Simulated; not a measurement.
Xe II, 53 electrons, occupied as [Kr] 4d10 5s2 5p4.5 6s0.5 (fractional occupations, a model configuration).

Method: non-relativistic Kohn-Sham, RPBE, spin-unpolarised, spherical densities, point nucleus; relativity is left out, which matters for an element this heavy; computed with a radial shooting solver on a logarithmic mesh with Libxc functionals.

Energy parts (eV):
| part | energy |
|---|---|
| total | -196843.584 |
| kinetic | 196773.829 |
| electron-nucleus | -466432.118 |
| Hartree | 77741.018 |
| exchange-correlation | -4926.313 |

Orbitals (lengths in bohr, moments of r in powers of bohr):
orbital  occ.  eigenvalue (eV)      <r^4>
1s          2        -32938.60  2.835e-06
2s          2        -5005.530  0.0005007
2p          6        -4710.587  0.0003251
3s          2        -1031.947    0.02069
3p          6        -907.2915    0.01971
3d         10        -675.7324    0.01578
4s          2        -194.8345     0.5784
4p          6        -150.5738     0.7137
4d         10         -74.5981      1.302
5s          2         -29.2728      23.65
5p        4.5         -18.8113      44.23
6s        0.5          -6.0869       1190

The highest occupied level is 6s at -6.087 eV. The density falls to 0.001 e/bohr^3 at r = 4.39 bohr. Summed over all electrons, <r^2> = 62.31 bohr^2, which gives a Langevin (diamagnetic) susceptibility term of -49.4 x 10^-6 cm^3/mol. The electron density at the nucleus is 1.113e+05 e/bohr^3. Virial ratio -V/T = 2.00035.

The calculation behind this needed 0.11 s of wall time on one thread (processor not recorded).
